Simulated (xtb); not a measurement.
Species: CH4Si, SMILES `C=[SiH2]` (charge 0, multiplicity 1).

### Question
Give a relaxed geometry from xtb with GFN2-xTB.

### Answer
One answer among several that fit: the end point of this relaxation (other conformers can exist; outside a Z-matrix the atoms follow the SMILES, hydrogens last).
Bond lengths (Å): C1–Si2 1.748, C1–H3 1.077, C1–H4 1.077, Si2–H5 1.458, Si2–H6 1.458. Bond angles (°): Si2–C1–H3 122.6, Si2–C1–H4 122.6, H3–C1–H4 114.9, C1–Si2–H5 124.6, C1–Si2–H6 124.6, H5–Si2–H6 110.8.
